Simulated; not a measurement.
U42+, 50 electrons, occupied as [Kr] 4d10 4f4.

All-electron calculation, scalar-relativistic Kohn-Sham, PBE, spin-polarised, spherical densities, point nucleus; open shells are filled with parallel spins first (spin-orbit coupling, left out, can overturn this in heavy ions). Program: a radial shooting solver on a logarithmic mesh with Libxc functionals.

Energy parts (Ry):
total: -53830.2066
kinetic: 63754.2325
electron-nucleus: -129827.9955
Hartree: 13043.9595
exchange-correlation: -800.4030

Orbitals (lengths in bohr, moments of r in powers of bohr; r(max) is where P^2 peaks; r(90%) holds 90 % of the orbital's charge):
[
 {"orbital": "1s down", "occ.": "1", "eigenvalue (Ry)": "-8663.185", "r(max)": "0.008112", "<r>": "0.01363", "r(90%)": "0.0253"},
 {"orbital": "1s up", "occ.": "1", "eigenvalue (Ry)": "-8663.184", "r(max)": "0.008112", "<r>": "0.01363", "r(90%)": "0.0253"},
 {"orbital": "2s up", "occ.": "1", "eigenvalue (Ry)": "-1724.517", "r(max)": "0.04826", "<r>": "0.05726", "r(90%)": "0.0895"},
 {"orbital": "2s down", "occ.": "1", "eigenvalue (Ry)": "-1724.498", "r(max)": "0.04825", "<r>": "0.05726", "r(90%)": "0.0895"},
 {"orbital": "2p up", "occ.": "3", "eigenvalue (Ry)": "-1453.530", "r(max)": "0.04127", "<r>": "0.05340", "r(90%)": "0.0874"},
 {"orbital": "2p down", "occ.": "3", "eigenvalue (Ry)": "-1453.513", "r(max)": "0.04127", "<r>": "0.05339", "r(90%)": "0.0874"},
 {"orbital": "3s up", "occ.": "1", "eigenvalue (Ry)": "-530.3033", "r(max)": "0.1364", "<r>": "0.1472", "r(90%)": "0.216"},
 {"orbital": "3s down", "occ.": "1", "eigenvalue (Ry)": "-529.8082", "r(max)": "0.1363", "<r>": "0.1471", "r(90%)": "0.216"},
 {"orbital": "3p up", "occ.": "3", "eigenvalue (Ry)": "-454.8886", "r(max)": "0.1391", "<r>": "0.1512", "r(90%)": "0.226"},
 {"orbital": "3p down", "occ.": "3", "eigenvalue (Ry)": "-454.3634", "r(max)": "0.1391", "<r>": "0.1511", "r(90%)": "0.226"},
 {"orbital": "3d up", "occ.": "5", "eigenvalue (Ry)": "-390.3328", "r(max)": "0.1137", "<r>": "0.1374", "r(90%)": "0.212"},
 {"orbital": "3d down", "occ.": "5", "eigenvalue (Ry)": "-389.9289", "r(max)": "0.1136", "<r>": "0.1373", "r(90%)": "0.212"},
 {"orbital": "4s up", "occ.": "1", "eigenvalue (Ry)": "-219.4821", "r(max)": "0.2968", "<r>": "0.3060", "r(90%)": "0.435"},
 {"orbital": "4s down", "occ.": "1", "eigenvalue (Ry)": "-218.7986", "r(max)": "0.2969", "<r>": "0.3063", "r(90%)": "0.435"},
 {"orbital": "4p up", "occ.": "3", "eigenvalue (Ry)": "-193.1989", "r(max)": "0.3141", "<r>": "0.3241", "r(90%)": "0.464"},
 {"orbital": "4p down", "occ.": "3", "eigenvalue (Ry)": "-192.5705", "r(max)": "0.3143", "<r>": "0.3245", "r(90%)": "0.465"},
 {"orbital": "4d up", "occ.": "5", "eigenvalue (Ry)": "-167.9702", "r(max)": "0.3119", "<r>": "0.3267", "r(90%)": "0.477"},
 {"orbital": "4d down", "occ.": "5", "eigenvalue (Ry)": "-167.3403", "r(max)": "0.3121", "<r>": "0.3273", "r(90%)": "0.478"},
 {"orbital": "4f up", "occ.": "4", "eigenvalue (Ry)": "-143.4698", "r(max)": "0.2605", "<r>": "0.3051", "r(90%)": "0.456"},
 {"orbital": "4f down", "occ.": "0", "eigenvalue (Ry)": "-142.7109", "r(max)": "0.2610", "<r>": "0.3058", "r(90%)": "0.458"},
 {"orbital": "5s up", "occ.": "0", "eigenvalue (Ry)": "-117.6001", "r(max)": "0.5558", "<r>": "0.5493", "r(90%)": "0.762"},
 {"orbital": "5s down", "occ.": "0", "eigenvalue (Ry)": "-117.2969", "r(max)": "0.5568", "<r>": "0.5502", "r(90%)": "0.763"},
 {"orbital": "5p up", "occ.": "0", "eigenvalue (Ry)": "-106.6073", "r(max)": "0.5931", "<r>": "0.5833", "r(90%)": "0.812"},
 {"orbital": "5p down", "occ.": "0", "eigenvalue (Ry)": "-106.3376", "r(max)": "0.5941", "<r>": "0.5843", "r(90%)": "0.814"}
]

The highest occupied level is 4f up at -1952.0 eV. For comparison, the ionisation energy in NIST's Atomic Spectra Database is 1990 eV (theoretical). In exact Kohn-Sham theory the highest level is minus the ionisation energy; the functional's error, spin-orbit coupling or QED terms that a run lacks, the filling of open shells and the uncertainty of a tabulated value can all part the two. The density falls to 0.001 e/bohr^3 at r = 0.96 bohr.

Cost: the run behind this took 0.23 s of wall time on one thread (processor not recorded).
